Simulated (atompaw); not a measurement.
## Building the PAW (atompaw) potential for Zn (Z = 30) (PBE, scalar-relativistic).

Input for atompaw 4.2.0.5:

```
Zn 30
GGA-PBE scalarrelativistic loggrid 1500 logderivrange -3 5 201
4 4 3 0 0 0
4 0 1
4 1 0
0 0 0
c
c
c
v
c
c
v
v
2
1.90 1.45 1.40 1.85
y
0.5
n
y
2.45
n
y
-1.1
n
custom rrkj gramschmidtortho sinc
3 0.5 ultrasoft
1.90
1.90
1.90
1.80
1.30
1.30
PWSCFOUT
UPFDX 0.0125d0 UPFXMIN -7.d0 UPFZMESH 30.d0
END
```

Command:

```bash
atompaw < Zn.input > Zn.log
```

Output (summary file):

```
Completed calculations for Zn (AE)

 Exchange-correlation type: GGA, Perdew-Burke-Ernzerhof

 Radial integration grid is logarithmic
 r0 =   2.7940573E-04 h =   8.3821719E-03   n =      1500 rmax =   8.0000000E+01

 Scalar relativistic calculation

 AEatom converged in  33 iterations
   nz     =  30.00
   delta  =       8.902257969521E-17

 All Electron Orbital energies:
  n  l      occupancy      energy
  1  0      2.0000000E+00 -7.0084273E+02
  2  0      2.0000000E+00 -8.5834684E+01
  3  0      2.0000000E+00 -1.0208996E+01
  4  0      1.0000000E+00 -1.0288371E+00
  2  1      6.0000000E+00 -7.4494801E+01
  3  1      6.0000000E+00 -6.8416216E+00
  4  1      0.0000000E+00 -5.7163111E-01
  3  2      1.0000000E+01 -1.4523733E+00

 Total energy
   Total                    :    -3591.31074645906210

 ---
 Completed calculations for Zn (SC)

 Exchange-correlation type: GGA, Perdew-Burke-Ernzerhof

 Radial integration grid is logarithmic
 r0 =   2.7940573E-04 h =   8.3821719E-03   n =      1500 rmax =   8.0000000E+01

 Scalar relativistic calculation

 SCatom converged in   1 iterations
   nz     =  30.00
   delta  =       4.408890827834E-17

 Valence Electron Orbital energies:
  n  l      occupancy      energy
   4  0      1.0000000E+00 -1.0288371E+00
   4  1      0.0000000E+00 -5.7163111E-01
   3  2      1.0000000E+01 -1.4523733E+00

 Total energy
   Total                    :    -3591.31074645856461
   Valence                  :     -243.05839753079215

 PAW parameters:
       lmax =            2
         rc =    1.9030057937428373
        irc =         1054
   rc_shape =    1.4552241739300231
    rc_vloc =    1.4072321004069988
    rc_core =    1.8557415584196102
   Vloc: Non norm-conserving form with l= 3;e=   5.0000E-01
   Projector type: RRKJ pseudization + Gram-Schmidt ortho.
   Sinc^2 compensation charge shape zeroed at   1.4552E+00

 Number of basis functions     6
 No.   n  nodes  l      Energy         Cp coeff         Occ
  1    4    3    0   -0.1028837E+01  0.1000000E+01  0.1000000E+01
  2  999    4    0    0.5000000E+00  0.7501095E-02  0.0000000E+00
  3    4    2    1   -0.5716311E+00  0.1000000E+01  0.0000000E+00
  4  999    3    1    0.2450000E+01  0.5265031E-01  0.0000000E+00
  5    3    0    2   -0.1452373E+01  0.1000000E+01  0.1000000E+02
  6  999    1    2   -0.1100000E+01 -0.2627925E-04  0.0000000E+00

 Eigenvalues of overlap operator (in the basis of projectors):
    1        2.63999296E-01
    2        4.95896313E-01
    3        2.78181589E+00
    4        3.40699704E+00
    5        1.77998784E+01
    6        5.12462842E+02

 Orbital leakage outside PAW augmentation regions
   orb  is_core?  %out_of_sphere
   1 0    T          -0.00
   2 0    T           0.00
   3 0    T           0.08
   4 0    F          68.25
   2 1    T           0.00
   3 1    T           0.26
   4 1    F          86.06
   3 2    F           5.09

 Summary of PAW energies
   Total valence energy     :   -243.05841062408166
   Smooth energy            :     55.27526565082781
   One center               :   -298.33367627490946
   Smooth kinetic           :     51.44468712044534
   Vloc energy              :     -5.41393354915558
   Smooth exch-corr         :     -7.66227276175750
   One-center xc            :   -134.94246960470386
```

The run took about 3.6 s on one core of a shared server CPU.
